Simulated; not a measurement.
C2H5AlS, SMILES `[CH2]1C[S][AlH]1` at its PBE0-D4/def2-TZVP geometry, where that method's forces vanish. Charge 0, multiplicity 1.

```json
{"atom": "C1", "x (Å)": "0.385", "y (Å)": "0.569", "z (Å)": "-0.485"}
{"atom": "C2", "x (Å)": "0.601", "y (Å)": "-0.161", "z (Å)": "0.858"}
{"atom": "S3", "x (Å)": "-0.847", "y (Å)": "-1.298", "z (Å)": "1.151"}
{"atom": "Al4", "x (Å)": "-1.304", "y (Å)": "-0.374", "z (Å)": "-0.751"}
{"atom": "H5", "x (Å)": "1.185", "y (Å)": "0.364", "z (Å)": "-1.199"}
{"atom": "H6", "x (Å)": "0.328", "y (Å)": "1.652", "z (Å)": "-0.360"}
{"atom": "H7", "x (Å)": "0.653", "y (Å)": "0.526", "z (Å)": "1.703"}
{"atom": "H8", "x (Å)": "1.502", "y (Å)": "-0.774", "z (Å)": "0.859"}
{"atom": "H9", "x (Å)": "-2.503", "y (Å)": "-0.505", "z (Å)": "-1.775"}
```

Question: For each bond, give half the difference of the two atoms' forces along it (eV/Å; positive pushes the atoms apart) under PBE-D4, r2SCAN-D4, B3LYP-D4, ωB97M-V in def2-TZVPP. (Best estimate.)

Answer: Computed: 
```
  bond  length (Å)  PBE-D4  r2SCAN-D4  B3LYP-D4  ωB97M-V
 C1–C2       1.544   -0.02       0.11      0.20     0.21
C1–Al4       1.952    0.05       0.00      0.13     0.06
 C1–H5       1.092    0.10      -0.03     -0.09    -0.08
 C1–H6       1.092    0.10      -0.03     -0.09    -0.08
 C2–S3       1.864    0.22       0.22      0.30     0.06
 C2–H7       1.090    0.12      -0.06     -0.15    -0.12
 C2–H8       1.090    0.12      -0.06     -0.15    -0.12
S3–Al4       2.164    0.26       0.09      0.20     0.05
Al4–H9       1.583   -0.03      -0.03     -0.19    -0.17
```

B3LYP here is the variant with VWN-RPA as its local correlation; programs differ in this.

Wall times of runs on this molecule (9 atoms): PBE-D4/def2-TZVPP single point, 3.2 s; PBE0-D4/def2-TZVPP single point, 4.2 s; r2SCAN-D4/def2-TZVPP single point, 8 s; B97M-V/def2-TZVPP single point, 14 s; PBE0-D4/def2-TZVP relaxation, 27 s; PBE0-D4/def2-TZVP vibrational analysis, 3.3 min. They ran on 2 threads of AMD EPYC 7R13. The hosts were shared with other jobs. The program was a development build.
